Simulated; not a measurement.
Task: Neutral darmstadtium, configuration [Rn] 5f14 6d9 7s1 (a chosen configuration; the ground configuration is not known). Calculated with a radial shooting solver on a logarithmic mesh with Libxc functionals: Dirac Kohn-Sham, revPBE, spin-unpolarised, spherical densities, finite nucleus; open shells are shared between the two j in proportion to 2j + 1; Fermi nuclear charge, rms radius 6.05 fm (estimated from 0.836 A^(1/3) + 0.57 fm). Some entries of the table are withheld. Estimate them.

orbital,occ.,eigenvalue (hartree),r(max) (bohr),<r^2> (bohr^2)
1s1/2,2,-6695.533,0.005544,0.0001503
2s1/2,2,-1347.962,0.03588,0.002141
2p1/2,2,-1312.709,0.02368,0.001388
2p3/2,4,-953.1538,0.03533,0.002537
3s1/2,2,-358.9751,0.1030,0.01411
3p1/2,2,-341.6820,0.09384,0.01234
3p3/2,4,-255.1399,0.1165,0.01831
3d3/2,4,(1),0.08817,0.01342
3d5/2,6,(2),0.09375,0.01495
4s1/2,2,-101.1723,0.2282,0.06356
4p1/2,2,-92.73864,0.2225,0.06174
4p3/2,4,-68.27706,0.2640,0.08598
4d3/2,4,-55.09932,0.2501,0.08190
4d5/2,6,-51.06970,0.2609,0.08887
4f5/2,6,-33.75497,0.2139,0.07669
4f7/2,8,-32.57898,0.2185,0.07977
5s1/2,2,-25.50692,0.4561,0.2481
5p1/2,2,-21.77885,0.4608,0.2582
5p3/2,4,-14.89855,0.5397,0.3571
5d3/2,4,-9.45517,0.5598,0.4076
5d5/2,6,-8.47031,0.5824,0.4436
6s1/2,2,-4.29756,0.9143,1.068
6p1/2,2,-3.00255,0.9644,1.240
5f5/2,6,-2.12585,0.6348,0.6485
5f7/2,8,-1.92906,0.6477,0.6821
6p3/2,4,-1.66290,1.165,1.896
7s1/2,1,-0.29204,2.227,8.028
6d3/2,3.6,-0.26579,1.443,(3)
6d5/2,5.4,-0.17730,1.543,(4)

Result: 
(1) 3d3/2 eigenvalue (hartree): -227.8817
(2) 3d5/2 eigenvalue (hartree): -212.7470
(3) 6d3/2 <r^2> (bohr^2): 3.982
(4) 6d5/2 <r^2> (bohr^2): 4.934

The calculation behind this took 0.28 s on one thread of Arm Neoverse N1. The host was shared with other jobs, which can slow a run.
